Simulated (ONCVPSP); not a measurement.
**Logarithmic derivatives: indium (In), ONCV**

ONCVPSP 4.0.1 input, shortened (lines: element, Z, core and valence counts, functional; n l f; lmax; l rc ep ncon nbas qcut; lloc lpopt rc5 dvloc0; l nproj debl; icmod fcfact rcfact), LDA (Perdew-Zunger), fully relativistic:

```
  In 49.00    6    4        3      upf
    1    0    2.00
    2    0    2.00
    2    1    6.00
    3    0    2.00
    3    1    6.00
    3    2   10.00
    4    0    2.00
    4    1    6.00
    4    2   10.00
    5    0    1.00
    2
    0    1.35    0.00    4    7    8.30
    1    1.45    0.00    4    8    7.70
    2    1.35    0.00    4    9   10.00
    2    5    1.35    0.00
    0    2    3.90
    1    1    2.00
    2    0    3.10
    4    0.45    0.00
```

Open shells are filled in proportion to 2j + 1.

The phase is arctan(r·R′/R) of the radial function R(r), unwrapped; energies in Ha, scanned from -7 to 5 Ha. A pole is an energy at which the radial function vanishes at the test radius. The pseudo phase is shifted by a multiple of π to meet the all-electron one at the reference energy, and phase errors are pseudo minus all-electron; the curves can meet again beyond the range given. Levels narrower than the energy grid can be missing from the lists of poles.

Problem. For each channel, where are the poles, and over which energies does the pseudopotential scatter like the atom?

Solution.

```
channel  radius (bohr)  reference energy (Ha)  poles, all-electron  poles, pseudo  unbroken range about the reference energy with phases within 0.05 rad  phase error 1 Ha above the reference energy (rad)
      s           1.37                  -0.89                -4.36          -4.36                                                        the whole range                                             +0.000
   p3/2           1.47                  -3.46                -2.80          -2.80                                                             below -0.1                                             -0.002
   p1/2           1.47                  -3.71                -3.14          -3.14                                                             below -0.2                                             -0.002
   d5/2           1.37                  -1.34                 0.31           0.29                                                        the whole range                                             -0.004
   d3/2           1.37                  -1.37                 0.23           0.29                                                              below 3.6                                             +0.008
```

The potential misses its own reference levels by up to 0.5 eV.

Phases in the d3/2 channel:

```csv
E (Ha),all-electron,pseudo
-6.96,1.281,1.282
-6.32,1.254,1.255
-5.68,1.218,1.220
-5.04,1.169,1.170
-4.40,1.094,1.096
-3.76,0.967,0.971
-3.12,0.709,0.720
-2.48,0.093,0.120
-1.84,-0.784,-0.759
-1.20,-1.232,-1.219
-0.56,-1.433,-1.425
0.08,-1.550,-1.542
0.72,-1.634,-1.625
1.36,-1.707,-1.697
2.00,-1.784,-1.771
2.64,-1.880,-1.860
3.28,-2.021,-1.987
3.92,-2.272,-2.206
4.56,-2.790,-2.654
```

Cost: the ONCVPSP run behind this took 5.2 s on one thread (processor not recorded).
